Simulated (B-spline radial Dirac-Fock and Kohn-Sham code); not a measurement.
## Photoemission from Rf at 4440 eV, detector at θ = 90°, φ = 0°

System: the Rf atom, configuration [Rn] 5f14 6d2 7s2 (predicted ground configuration). Method: Dirac-Hartree-Slater photoionisation with a Latter tail; cross sections with all multipoles, angular parameters from the dipole term and its interference with E2. Computed with a radial finite-basis atomic code. Thresholds are orbital energies of the model. For linearly polarised light dσ/dΩ = σ/(4π) [1 + β P₂(cos θ) + (δ + γ cos²θ) sin θ cos φ], with θ from the polarisation vector and φ the angle between the beam and the projection of the electron momentum on the plane normal to the polarisation. The dipole factor is 1 + βP₂ and the non-dipole term is the rest of the bracket. Open shells are filled statistically over j.

```
subshell  threshold (eV)  σ (kb)     β      γ       δ  dipole factor  non-dipole term  dσ/dΩ (kb/sr)
      4s          2237.0    6.72  1.38   1.08   0.000          0.310            0.000          0.165
   4p1/2          2034.3    7.75  1.45   0.74  -0.015          0.276           -0.015          0.161
   4p3/2          1554.2    25.9  1.39   0.16  -0.004          0.303           -0.004          0.616
   4d3/2          1232.7    32.0  1.22  -0.07   0.030          0.388           +0.030           1.06
   4d5/2          1149.2    43.7  1.36  -0.01   0.026          0.321           +0.026           1.21
   4f5/2           724.3    22.6  1.09   0.56   0.149          0.456           +0.149           1.09
   4f7/2           700.3    27.7  1.06   0.60   0.149          0.469           +0.149           1.36
      5s           534.8    2.29  1.48   0.75  -0.005          0.260           -0.005         0.0464
   5p1/2           447.8    2.56  1.64   0.36  -0.027          0.179           -0.027         0.0311
   5p3/2           318.3    7.22  1.53   0.04  -0.006          0.233           -0.006          0.130
   5d3/2           190.0    7.08  1.36   0.01   0.035          0.319           +0.035          0.200
   5d5/2           170.9    9.47  1.43   0.09   0.028          0.284           +0.028          0.235
   5f5/2           25.85    3.05  1.12   0.63   0.139          0.441           +0.139          0.141
   5f7/2           22.61    3.64  1.08   0.67   0.140          0.458           +0.140          0.173
      6s           82.15   0.506  1.50   0.68  -0.006          0.248           -0.006        0.00977
   6p1/2           54.49   0.483  1.67   0.29  -0.026          0.164           -0.026        0.00530
   6p3/2           32.79    1.12  1.56   0.02  -0.006          0.221           -0.006         0.0191
   6d3/2            4.78  0.0857  1.38   0.02   0.036          0.309           +0.036        0.00235
   6d5/2            3.72  0.0948  1.44   0.11   0.028          0.279           +0.028        0.00231
      7s            7.35  0.0476  1.51   0.67  -0.006          0.247           -0.006       0.000910
```
